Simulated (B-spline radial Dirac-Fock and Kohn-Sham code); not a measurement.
# Electron momentum distribution of Po²³⁺: Compton profiles

System: Po²³⁺, 1s2 2s2 2p6 3s2 3p6 3d10 4s2 4p6 4d10 4f14 5s1.

Input file task.json (cfg lists n, l and occupation; rrms is the nuclear radius in fm):

```json
{"items": [{
  "Z": 84,
  "q": 23,
  "cfg": [[1, 0, 2], [2, 0, 2], [2, 1, 6], [3, 0, 2], [3, 1, 6], [3, 2, 10], [4, 0, 2], [4, 1, 6], [4, 2, 10], [4, 3, 14], [5, 0, 1]],
  "A": 209,
  "rrms": 5.5628,
  "do": ["scatter"],
  "s": [0.0, 0.05, 0.1, 0.15, 0.2, 0.25, 0.3, 0.35, 0.4, 0.45, 0.5, 0.6, 0.7, 0.8, 0.9, 1.0, 1.1, 1.2, 1.4, 1.6, 1.8, 2.0, 2.5, 3.0, 3.5, 4.0, 5.0, 6.0],
  "pz": [0, 0.1, 0.14, 0.2, 0.29, 0.42, 0.59, 0.85, 1.2, 1.7, 2.5, 3.5, 5.0, 7.2, 10.0, 15.0, 21.0, 30.0, 43.0, 61.0, 87.0],
  "hv_scatter": [1000, 8047.8, 10000, 17479.3, 30000, 100000, 500000, 1000000]
}]}
```

Run with: `python xray_run.py task.json out`

Method: the impulse approximation on Dirac-Fock densities. Computed with a radial B-spline solver. pz is in atomic units of momentum; subshell profiles are per electron, for a selection of subshells; open shells are spread over both j values by their weights.

```csv
pz,J total,J 3s1/2,J 3d5/2,J 4p1/2,J 5s1/2
0,3.327,0.0665,0.0281,0.0840,0.246
0.29,3.317,0.0664,0.0281,0.0840,0.239
0.42,3.307,0.0663,0.0281,0.0840,0.232
0.59,3.289,0.0660,0.0281,0.0840,0.218
0.85,3.252,0.0655,0.0281,0.0839,0.192
1.2,3.189,0.0645,0.0281,0.0836,0.150
1.7,3.089,0.0625,0.0281,0.0825,0.0941
2.5,2.929,0.0581,0.0281,0.0780,0.0421
3.5,2.714,0.0511,0.0281,0.0666,0.0314
5,2.267,0.0391,0.0280,0.0422,0.0232
7.2,1.546,0.0227,0.0273,0.0146,0.00539
10,0.9403,0.0101,0.0247,0.00582,0.00386
15,0.4634,0.00513,0.0166,0.00446,0.000875
21,0.2348,0.00449,0.00768,0.00115,0.000371
30,0.1023,0.00156,0.00191,0.000325,0.000178
43,0.03962,0.000221,0.000259,0.000253,2.05e-05
61,0.01491,0.000159,2.31e-05,8.96e-05,1.14e-05
87,0.005308,9.59e-05,1.42e-06,1.91e-05,7.15e-06
```

J(0) = 3.327. The 4f7/2 subshell gives the largest part, 13 %.

Mean momentum ⟨p⟩ by subshell (a.u.): 1s1/2 94.3, 2s1/2 33.7, 2p1/2 44.0, 2p3/2 37.2, 3s1/2 16.9, 3p1/2 20.1, 3p3/2 18.1, 3d3/2 21.7, 3d5/2 21.1, 4s1/2 8.91, 4p1/2 10.0, 4p3/2 9.21, 4d3/2 10.3, 4d5/2 10.1, 4f5/2 10.9, 4f7/2 10.7, 5s1/2 4.92.
